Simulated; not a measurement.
Values are calculated unless marked as measured or tabulated.
All-electron atom: Ir2+ in [Xe] 4f14 5d7. Code: a radial shooting solver on a logarithmic mesh with Libxc functionals. Model: scalar-relativistic Kohn-Sham, TASK exchange with Perdew-Wang LDA correlation, spin-polarised, spherical densities, finite nucleus; open shells are filled with parallel spins first (spin-orbit coupling, left out, can overturn this in heavy ions); meta-GGA in the generalised Kohn-Sham scheme; Fermi nuclear charge, rms radius 5.4032 fm.

Local quantities along the radius. ELF = 1/(1 + alpha^2) is the electron localisation function; alpha = (tau - tau_W)/tau_unif compares the Pauli kinetic energy density with that of the uniform gas (summed over spins). tau is taken from the large components.

r (bohr)	ELF	alpha
0.000757	1.000	0.02197
0.0008813	1.000	0.02247
0.001018	0.999	0.02310
0.001185	0.999	0.02396
0.001379	0.999	0.02507
0.001606	0.999	0.02649
0.00187	0.999	0.02829
0.002159	0.999	0.03045
0.002513	0.999	0.03337
0.002926	0.999	0.03714
0.003406	0.998	0.04208
0.003966	0.998	0.04863
0.004617	0.997	0.05750
0.005332	0.995	0.06900
0.006207	0.993	0.08598
0.007226	0.988	0.1106
0.008412	0.979	0.1472
0.009793	0.960	0.2031
0.01131	0.925	0.2845
0.01317	0.852	0.4172
0.01533	0.723	0.6189
0.01784	0.554	0.8981
0.02077	0.407	1.207
0.02399	0.338	1.400
0.02793	0.349	1.365
0.03251	0.442	1.123
0.03785	0.580	0.8516
0.04407	0.693	0.6659
0.05089	0.740	0.5921
0.05924	0.718	0.6271
0.06897	0.608	0.8023
0.08029	0.444	1.118
0.09347	0.348	1.367
0.1088	0.396	1.236
0.1257	0.545	0.9141
0.1463	0.684	0.6798
0.1703	0.716	0.6293
0.1983	0.607	0.8039
0.2308	0.375	1.290
0.2666	0.273	1.634
0.3103	0.401	1.223
0.3613	0.620	0.7827
0.4206	0.713	0.6337
0.4896	0.683	0.6813
0.5655	0.558	0.8909
0.6583	0.386	1.262
0.7664	0.323	1.449
0.8922	0.424	1.165
1.039	0.582	0.8469
1.2	0.649	0.7360
1.396	0.619	0.7837
1.626	0.519	0.9625
1.893	0.381	1.276
2.203	0.240	1.779
2.565	0.126	2.634
2.962	0.055	4.134
3.448	0.018	7.374
4.015	0.004	14.87
4.674	0.001	34.83
5.441	0.000	97.82
6.283	0.000	316.3

On this mesh the ELF has minima near r = 0.024, 0.093, 0.27, 0.77 bohr, which separate the shells, and maxima near 0.051 (0.74), 0.17 (0.72), 0.42 (0.71), 1.2 (0.65).

The run behind this took 0.41 s of wall time on one thread (processor not recorded).
